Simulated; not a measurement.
Relaxation path of H8O3Si3 (intended: SMILES O[SiH2]O[SiH2]O[SiH3]) (torsions set: O1-Si2-O3-Si4 = 0 deg, Si2-O3-Si4-O5 = 60 deg, O3-Si4-O5-Si6 = 120 deg). Method: PBE0/def2-TZVP, restricted.

```xyz
14

O      1.1406     1.1661     1.6233
Si     1.1542    -0.4994     2.0428
O     -0.1281    -1.3212     1.2392
Si    -0.9510    -0.1346     0.3029
O      0.1537     0.5512    -0.8234
Si    -0.4982     0.2261    -2.3818
H      1.2110     1.1754     0.6355
H      1.0458    -0.6483     3.5038
H      2.4338    -1.0875     1.6199
H     -1.4700     0.9220     1.1895
H     -2.0663    -0.7671    -0.4237
H     -0.6042    -1.2259    -2.5995
H      0.3990     0.7862    -3.4031
H     -1.8203     0.8572    -2.5253
```
Charge 0, spin multiplicity 1.

Energy above the end point at the optimiser's evaluations (trial steps that it rejected included):

```
evaluation  kcal/mol
----------  --------
1              22.90
12              0.48
23              0.36
34              0.31
45              0.24
56              0.18
67              0.15
78              0.15
89              0.14
100             0.11
111             0.01
122             0.00
```

Distances along the way (Å):

```json
[
 {"evaluation": "1", "Si4–O5": "1.72", "O3–Si4": "1.72", "Si2–O3": "1.72"},
 {"evaluation": "25", "Si4–O5": "1.63", "O3–Si4": "1.63", "Si2–O3": "1.63"},
 {"evaluation": "49", "Si4–O5": "1.63", "O3–Si4": "1.63", "Si2–O3": "1.63"},
 {"evaluation": "73", "Si4–O5": "1.63", "O3–Si4": "1.63", "Si2–O3": "1.63"},
 {"evaluation": "97", "Si4–O5": "1.63", "O3–Si4": "1.63", "Si2–O3": "1.63"},
 {"evaluation": "122", "Si4–O5": "1.63", "O3–Si4": "1.63", "Si2–O3": "1.63"}
]
```

Outcome: the intended bonds are there; minimum (C1).
